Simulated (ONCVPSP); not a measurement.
**holmium (Ho) ONCV: all-electron and pseudo phase curves**

Ho (Z = 67), optimised norm-conserving Vanderbilt (ONCV), made with ONCVPSP 4.0.1 (LDA (Perdew-Wang 92), scalar-relativistic). Core [Kr] 4d10, reference 4f10 5s2 5p6 (charge +3). Waves: 5s: rc 1.85 bohr, ncon 4, nbas 9, qcut 6.2 1/bohr, 2 projectors, debl 0.5 Ha; 5p: rc 2.45 bohr, ncon 4, nbas 8, qcut 5.8 1/bohr, 2 projectors, debl 0.8 Ha; d scattering state at 0.17 Ha: rc 2.55 bohr, ncon 4, nbas 6, qcut 3.5 1/bohr, 1 projector; 4f: rc 0.75 bohr, ncon 3, nbas 8, qcut 27.2 1/bohr, 2 projectors, debl 3.8 Ha. Local part: polynomial inside 0.70 bohr (lpopt 5, dvloc0 0 Ha). Core correction: Teter function fitted to the true core (icmod 2), fcfact 0.35.

In the s channel the program set the typed energies aside and used -2.955, 0.050 Ha. In the p channel the program set the typed energies aside and used -2.013, 0.050 Ha. In the d channel the program set the typed energies aside and used -0.924 Ha.

The phase is arctan(r·R′/R) of the radial function R(r), unwrapped; energies in Ha, scanned from -4 to 5 Ha. A pole is an energy at which the radial function vanishes at the test radius. The pseudo phase is shifted by a multiple of π to meet the all-electron one at the reference energy, and phase errors are pseudo minus all-electron; the curves can meet again beyond the range given. Levels narrower than the energy grid can be missing from the lists of poles.

Question: For each channel, where are the poles, and over which energies does the pseudopotential scatter like the atom?

Answer:

| channel | radius (bohr) | reference energy (Ha) | poles, all-electron | poles, pseudo | unbroken range about the reference energy with phases within 0.05 rad | phase error 1 Ha above the reference energy (rad) |
| --- | --- | --- | --- | --- | --- | --- |
| s | 1.88 | -2.96 | -2.45 | -2.45, 4.73 | the whole range | -0.000 |
| p | 2.49 | -2.01 | -1.85, 2.08 | -1.85, 2.05 | below 3.6 | -0.000 |
| d | 2.58 | -0.92 | -0.47, 3.15 | -1.30, -0.46, 3.58 | -1.2 to 0.4 | +0.019 |
| f | 0.76 | -1.30 | 3.59 | 3.59 | the whole range | +0.000 |

Note: ghosts flagged at negative energy: s at -613.4 eV, p at -201.2 eV, d at -35.6 eV (a further GHOST(-) flag falls on a real empty level of the atom); GHOST(+) flagged for s at 173.4 eV. A true bound ghost makes a file unfit for plane-wave use.

Phases in the s channel:

```tsv
E (Ha)	all-electron	pseudo
-3.98	0.909	0.908
-3.74	0.620	0.619
-3.50	-0.043	-0.044
-3.26	-0.855	-0.855
-3.02	-1.253	-1.253
-2.78	-1.436	-1.437
-2.54	-1.541	-1.541
-2.30	-1.611	-1.611
-2.06	-1.665	-1.666
-1.82	-1.712	-1.712
-1.58	-1.756	-1.756
-1.34	-1.801	-1.801
-1.10	-1.849	-1.849
-0.86	-1.906	-1.907
-0.62	-1.977	-1.977
-0.38	-2.071	-2.071
-0.14	-2.204	-2.204
0.10	-2.405	-2.404
0.34	-2.713	-2.713
0.58	-3.141	-3.142
0.82	-3.581	-3.583
1.06	-3.907	-3.909
1.30	-4.118	-4.121
1.54	-4.256	-4.259
1.78	-4.350	-4.354
2.02	-4.418	-4.422
2.26	-4.470	-4.474
2.50	-4.510	-4.515
2.74	-4.543	-4.548
2.98	-4.570	-4.576
3.22	-4.593	-4.599
3.46	-4.612	-4.620
3.70	-4.630	-4.639
3.94	-4.646	-4.657
4.18	-4.660	-4.674
4.42	-4.673	-4.690
4.66	-4.685	-4.707
4.90	-4.697	-4.725
```

The ONCVPSP run behind this took 7.7 s of wall time on one thread (processor not recorded).
